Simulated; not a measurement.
Species: Fm+. Configuration: [Rn] 5f12 7s1 (the NIST ground configuration). All-electron calculation, Dirac Kohn-Sham, PBEsol, spin-unpolarised, spherical densities, finite nucleus; open shells are shared between the two j in proportion to 2j + 1; Fermi nuclear charge, rms radius 5.89 fm (estimated from 0.836 A^(1/3) + 0.57 fm). Program: a radial shooting solver on a logarithmic mesh with Libxc functionals.

Normalised radial functions P(r) = r R(r) (large component), r in bohr:

```
   r/bohr * 6p3/2 (the largest magnitude, 0.901, reaches the edge; | marks zero)
 0.001785                             *
 0.002095                             *
 0.002458                             *
 0.002885                             *
 0.003358                             *
 0.003941                             |*
 0.004625                             |*
 0.005428                             |*
 0.006369                             |*
 0.007474                             |*
 0.008771                             | *
  0.01029                             | *
  0.01198                             |  *
  0.01406                             |  *
   0.0165                             |   *
  0.01937                             |   *
  0.02273                             |    *
  0.02667                             |    *
   0.0313                             |    *
  0.03673                             |   *
  0.04275                             |  *
  0.05017                             | *
  0.05888                            *|
   0.0691                          *  |
  0.08108                        *    |
  0.09515                      *      |
   0.1117                       *     |
    0.131                         *   |
   0.1525                            *|
    0.179                             |   *
   0.2101                             |       *
   0.2465                             |        *
   0.2893                             |      *
   0.3395                             | *
   0.3984                        *    |
   0.4675                 *           |
   0.5443               *             |
   0.6387                  *          |
   0.7496                          *  |
   0.8796                             |      *
    1.032                             |                *
    1.211                             |                       *
    1.422                             |                          *
    1.668                             |                         *
    1.942                             |                     *
    2.279                             |                *
    2.674                             |          *
    3.138                             |      *
    3.683                             |   *
    4.322                             | *
    5.072                             |*
    5.952                             *
    6.929                             *
    8.131                             *
    9.542                             *
     11.2                             *
```

6p3/2: eigenvalue -28.607 eV, 4 radial nodes at r = 0.0561, 0.157, 0.355, 0.789 bohr, <r> = 1.69 bohr, 90 % of the charge inside 2.47 bohr.

Run time: the calculation behind this needed 0.16 s on one thread (processor not recorded).
